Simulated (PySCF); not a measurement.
# Calculated properties of `O=CC1=CSC=C1`

Species: C5H4OS.
Bonds: O1–C2 (double), C2–C3, C3–C4 (aromatic), C4–C5 (aromatic), C5–S6 (aromatic), S6–C7 (aromatic), C3–C7 (aromatic). Hydrogens: H8 on C2; H9 on C4; H10 on C5; H11 on C7.

Structural features include: aldehyde and aromatic ring with sulfur.

**PBE0-D3(BJ)/def2-SVP geometry optimisation, gas phase (PySCF)**

| Property | Result |
| --- | --- |
| Point group | Cs |
| Rotational constants A, B, C | 6.833, 1.475, 1.213 GHz |

**PBE0/pcSseg-1 ground state and GIAO shieldings, non-relativistic (PySCF)**

| Property | Result |
| --- | --- |
| Dipole moment | 2.97 D |
| HOMO energy | -7.53 eV |
| LUMO energy | -1.69 eV |
| HOMO–LUMO gap | 5.84 eV |
| Lowest Hirshfeld atomic charge | -0.23 e on O1 |
| Highest Hirshfeld atomic charge | +0.13 e on S6 |
| 13C chemical shifts (computed TMS as zero) by class | 185.7 (C2), 148.4 (C3), 144.3 (C7), 134.3 (C5), 131.4 (C4) ppm |
| 1H chemical shifts (computed TMS as zero) by class | 9.89 (H8), 7.88 (H9), 7.64 (H11), 7.19 (H10) ppm |
| Isotropic shieldings of nuclei other than C and H, by class | -323 (O1), 258 (S6) ppm |
| Mayer bond orders between heavy atoms | O1–C2 2.00, C2–C3 1.01, C3–C4 1.22, C4–C5 1.59, C5–S6 1.16, S6–C7 1.22, C7–C3 1.47 |

Monoisotopic mass from the formula: 111.9983 u.

With B = h/(8π²I), that is 505.379 GHz u Å² over I, the principal moments of inertia are 74.0, 342.6 and 416.6 u Å² (most abundant isotopes). The rotational constants make it an asymmetric top with κ = (2B − A − C)/(A − C) = -0.91, nearer the prolate limit (−1). The dipole matches unit charges of opposite sign 0.62 Å apart (1 e·Å = 4.8032 D).

Conformer computed: `[O:1]=[CH:2][c:3]1[cH:4][cH:5][s:6][cH:7]1`: O1–C2–C3–C4 0°.

One conformer stands for the species.

Wall-clock times with 11 atoms in the input: PBE0/pcSseg-1 NMR shielding, 12 s; PBE0-D3(BJ)/def2-SVP geometry optimisation, 52 s. They ran on one thread (processor not recorded). Each time covers all that its run computed.
